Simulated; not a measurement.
**Which is lower?**

The two ends of one reaction step of CH7FOSi, singlet (PBE0-D4/def2-TZVP).

A:

```
atom    x (Å)    y (Å)    z (Å)
 Si1  -0.1145  -0.5130  -0.8658
  O2   1.0756   0.6507  -0.6871
  H3   0.5037  -1.7476  -1.4201
  H4  -1.1302  -0.0265  -1.8380
  C5  -0.8260  -0.7720   0.8209
  H6   0.9962   1.7000   0.5953
  F7   0.8586   2.2524   1.3464
  H8   1.5582   0.9328  -1.4657
  H9  -0.0676  -1.1550   1.5072
 H10  -1.6483  -1.4906   0.7809
 H11  -1.2056   0.1688   1.2258
```

B:

Si1  (-0.563, 0.057, -1.080)
O2  (1.343, 1.201, 1.528)
H3  (-1.001, -0.426, -2.415)
H4  (-1.388, 1.222, -0.678)
C5  (-0.570, -1.285, 0.190)
H6  (1.624, 1.178, 0.608)
F7  (0.947, 0.602, -1.279)
H8  (1.339, 2.130, 1.769)
H9  (0.051, -2.128, -0.122)
H10  (-1.589, -1.653, 0.341)
H11  (-0.193, -0.899, 1.139)
(Å)

Computed with an electronic-structure code (basis: def2-TZVPP); correlated methods freeze the cores. B3LYP uses VWN-RPA correlation.

Task: Which structure is lower at CCSD(T), and by how much? (An estimate is asked for; the value comes from the calculation.)

Result: The calculation gives: B, by 5.83 kcal/mol (electronic energy, against the other). By their contacts, A is a complex of CH₆OSi ([CH3][SiH2][OH]) + HF and B is a complex of CH₅FSi ([CH3][SiH2][F]) + H₂O.

All methods give the same order:

| method | E(B) − E(A) (kcal/mol) |
| --- | --- |
| SPW92 | -2.45 |
| PBE-D4 | -4.95 |
| BLYP-D4 | -5.83 |
| r2SCAN-D4 | -5.93 |
| B97M-V | -7.15 |
| PBE0-D4 | -4.96 |
| B3LYP-D4 | -5.79 |
| r2SCAN0-D4 | -5.63 |
| BHLYP-D4 | -6.14 |
| CAM-B3LYP-D4 | -5.71 |
| wB97X-V | -6.11 |
| wB97M-V | -6.16 |
| B2PLYP | -5.97 |
| PBE-QIDH | -5.09 |
| RPA on PBE | -6.51 |
| HF | -8.02 |
| MP2 | -5.31 |
| CCSD | -6.16 |
| CCSD(T) | -5.83 |

T1 diagnostic: at most 0.010.

Labels in which every atom is bracketed show which atoms are joined, not bond orders.

For scale, one of the runs: CCSD(T)/def2-TZVPP, 233 basis functions, launched by `dft run in.yaml --threads 4 --pin off --events-out ev --progress --plain --max-ram 9574MiB`. Hardware: 4 CPU threads of an Arm Neoverse V1, shared host. Wall time 94 s; peak host memory 4.2 GiB.
